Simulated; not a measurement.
C₂H₆CuN₄S₂⁻, that is Cu(NH3)2(NCS)2 with one electron more. The state is a triplet with charge -1. Geometry r2SCAN-D4/def2-SVP, that of the neutral doublet; atoms count from 1.

```xyz
15

Cu    0.0988    0.0066    0.1772
N    -0.1344   -1.1650    1.9175
H    -0.7962   -0.8455    2.6284
H     0.7095   -1.4630    2.4112
H    -0.5333   -2.0006    1.4801
N     1.6661    1.2610    0.8328
H     1.4976    2.0495    0.2019
H     2.6299    0.9525    0.6890
H     1.6108    1.6277    1.7851
N    -0.6292    1.4630   -0.8423
C    -1.2712    1.5863   -1.8499
S    -2.1328    1.7980   -3.1812
N    -0.3360   -1.5243   -0.8996
C    -0.8529   -1.7195   -1.9661
S    -1.5267   -2.0268   -3.3841
```

The highest occupied level of the charge -1 triplet lies above zero (up to 1.41 eV). By energy differences it is unbound by 0.26 eV (vertical, to the charge 0 doublet, at PBE0-D4/def2-TZVP) and held by the finite basis. At PBE0-D4/def2-TZVP a singlet of charge -1 lies 2.17 eV below the triplet at the same geometry.

Q: Estimate the Mulliken populations from the PBE0/def2-TZVP orbitals of the program.

A: 
```tsv
atom	charge (e)	spin (α − β)	d electrons
Cu1	-0.39	1.43	9.36
N2	-0.27	-0.24	–
H3	0.09	0.19	–
H4	0.05	0.23	–
H5	0.25	0.03	–
N6	-0.27	-0.24	–
H7	0.25	0.03	–
H8	0.08	0.19	–
H9	0.05	0.23	–
N10	-0.20	0.06	–
C11	0.11	-0.07	–
S12	-0.32	0.07	–
N13	-0.21	0.06	–
C14	0.11	-0.07	–
S15	-0.32	0.07	–
```
Mulliken values and Mayer orders depend strongly on the basis.

Q: Where does the spin sit?

A: Summed by element: Cu 1.43, N -0.35, H 0.90, C -0.13, S 0.15, of 2 unpaired in all. Largest on single atoms: Cu1 1.43, N2 -0.24, N6 -0.24.

Q: And the Mayer bond orders between bonded heavy atoms (over 0.3)?

A: Cu1–N10 0.59 (1.92 Å); Cu1–N13 0.59 (1.92 Å); N10–C11 2.36 (1.20 Å); C11–S12 1.91 (1.60 Å); N13–C14 2.36 (1.20 Å); C14–S15 1.91 (1.60 Å).
